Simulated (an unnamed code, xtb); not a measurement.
## BFGeH2Sn: which of two structures lies lower

We compare I, a singlet given by its coordinates, with II, a singlet given by its coordinates. Both are isolated molecules in the gas phase, relaxed with PBE-D3(BJ)/def2-SVP.

I (Å):

```xyz
6

B     1.2235    1.6998   -0.7877
F     0.4439    2.4199   -1.5989
Ge    0.9508   -0.3134   -0.5507
Sn    2.4172   -1.6586    0.9765
H     2.1117    2.2836   -0.1849
H    -0.2068   -0.9793   -1.3572
```

Close contacts (Å): B1–F2 1.34, B1–Ge3 2.05, Ge3–Sn4 2.51, B1–H5 1.22, Ge3–H6 1.56.

II (Å):

```yaml
atoms:
  - { symbol: B, position_ang: [1.0029, -1.1618, 0.7896] }
  - { symbol: F, position_ang: [0.8780, -2.3280, 0.1399] }
  - { symbol: Ge, position_ang: [0.9278, 0.5854, -0.3556] }
  - { symbol: Sn, position_ang: [-1.3693, 1.0039, 0.6284] }
  - { symbol: H, position_ang: [0.5448, 1.5242, 1.0900] }
  - { symbol: H, position_ang: [1.3140, -1.2040, 1.9702] }
```

Close contacts (Å): B1–F2 1.34, B1–Ge3 2.09, Ge3–Sn4 2.53, B1–H6 1.22, Ge3–H5 1.77, Sn4–H5 2.04.

Question: Estimate which is lower in electronic energy at CCSD(T)/def2-SVP + ΔMP2/def2-TZVPP, and by roughly how much.

Answer: Too close to call at this level: CCSD(T)/def2-SVP + ΔMP2/def2-TZVPP gives E(II) − E(I) = −0.60 kJ/mol.

How the difference moves with the method:

| level | geometry | E(II) − E(I) (kJ/mol) | departure from the last row (kJ/mol) | job, with rough time for the two |
| --- | --- | --- | --- | --- |
| PBE-D3(BJ)/def2-SVP | PBE-D3(BJ)/def2-SVP | −12.60 | −12.00 | optimisation, 2.1 min |
| HF/def2-SVP | PBE-D3(BJ)/def2-SVP | +29.72 | +30.32 | part of the CCSD(T) run |
| MP2/def2-SVP | PBE-D3(BJ)/def2-SVP | +12.19 | +12.78 | part of the CCSD(T) run |
| CCSD(T)/def2-SVP | PBE-D3(BJ)/def2-SVP | +14.82 | +15.42 | single point |
| CCSD(T)/def2-SVP + ΔMP2/def2-TZVPP | PBE-D3(BJ)/def2-SVP | −0.60 |  | single point, 2.6 min |

The largest departure from CCSD(T)/def2-SVP + ΔMP2/def2-TZVPP is that of HF/def2-SVP, 30.32 kJ/mol. Levels run at GFN2-xTB geometries aren't shown. The last row adds to CCSD(T) the change of the MP2 difference between the two basis sets, here −15.42 kJ/mol, a large step that makes the value less sure.

With harmonic frequencies from PBE-D3(BJ)/def2-SVP (ideal gas, rigid rotor, one conformer each, 298.15 K, 1 atm): on the last row, ΔE + ΔZPE = −1.51 kJ/mol. A mode under 50 cm⁻¹ makes harmonic enthalpies and free energies unreliable, so none is given.

The T1 diagnostic of structure II is large, so the coupled-cluster value is less sure. The correlated steps freeze 15 core orbitals; the filled d shell of Ge and Sn is correlated, in a basis made for valence electrons. Atoms past krypton carry core potentials in the def2 sets and no spin–orbit term is included. Programs: unnamed code; the last row on 1 thread of AMD EPYC (Zen 3) on a shared host.

Time and hardware: 14 timed runs behind this (inputs of 6 atoms) took 0.25 s to 2.3 min of wall time each (median 28 s), on one thread of AMD EPYC (Zen 3). The machines were shared, and the unnamed code was a development build.
